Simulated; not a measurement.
Species: Bk LVII. Configuration: [Kr] 4d5.

All-electron calculation, scalar-relativistic Kohn-Sham, exchange-only r2SCAN, spin-polarised, spherical densities, finite nucleus; open shells are filled with parallel spins first (spin-orbit coupling, left out, can overturn this in heavy ions); meta-GGA in the generalised Kohn-Sham scheme; Fermi nuclear charge, rms radius 5.82 fm (estimated from 0.836 A^(1/3) + 0.57 fm). Program: a radial shooting solver on a logarithmic mesh with Libxc functionals.

Energy parts (hartree):
part                   energy
total             -29651.6499
kinetic            36132.0601
electron-nucleus  -71025.0925
Hartree             5633.2263
exchange            -391.8438

Orbitals (lengths in bohr, moments of r in powers of bohr):
orbital,occ.,eigenvalue (hartree),<r^4>
1s up,1,-4970.710,1.472e-07
1s down,1,-4970.709,1.472e-07
2s up,1,-1041.048,0.00001955
2s down,1,-1040.604,0.00001954
2p up,3,-868.9228,0.00001881
2p down,3,-868.5411,0.00001880
3s up,1,-347.9205,0.0006561
3s down,1,-347.8011,0.0006542
3p up,3,-300.1945,0.0008003
3p down,3,-300.0420,0.0007966
3d up,5,-263.0784,0.0006070
3d down,5,-262.7491,0.0006054
4s up,1,-160.2238,0.009788
4s down,1,-159.2040,0.009832
4p up,3,-142.8844,0.01245
4p down,3,-141.8879,0.01253
4d up,5,-128.0045,0.01288
4d down,0,-126.9909,0.01296
5s up,0,-90.54688,0.08078
5s down,0,-89.84638,0.08169
5p up,0,-82.72104,0.1026
5p down,0,-82.01425,0.1043

The highest occupied level is 4d up at -3483.2 eV. For comparison, the ionisation energy in NIST's Atomic Spectra Database is 3469 eV (theoretical). In exact Kohn-Sham theory the highest level is minus the ionisation energy, but local and semilocal functionals leave it too shallow, through self-interaction and a potential that decays too fast; potentials with the right tail come closer. The density falls to 0.001 e/bohr^3 at r = 0.80 bohr. The spin density at the nucleus is -174.3 e/bohr^3 (1s -17.1, 2s -396.6, 3s 165.9, 4s 73.4). The electron density at the nucleus is 1.054e+07 e/bohr^3 (large components only).

Timing: the calculation behind this took 0.15 s on one thread (processor not recorded).
